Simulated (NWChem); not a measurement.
```tsv
	SMILES	formula	geometry optimised at
A	O=C[SiH2]O	CH4O2Si	B3LYP/6-31G* (spherical d)
B	C1O[SiH2]O1	CH4O2Si	B3LYP/6-31G* (spherical d)
C	[Si@H]1([SiH3])[SiH2][SiH2]O1	Si4H8O	PBE0/def2-SVP
D	O=CO[SiH3]	CH4O2Si	B3LYP/6-31G* (spherical d)
```

Problem. Rank by dipole moment, lowest first, as NWChem gives it at PW6B95/def2-TZVP. Flexible species stand in one conformer each, which need not be the lowest.

Solution. B (0.39 D), C (1.05 D), D (1.58 D), A (2.04 D)
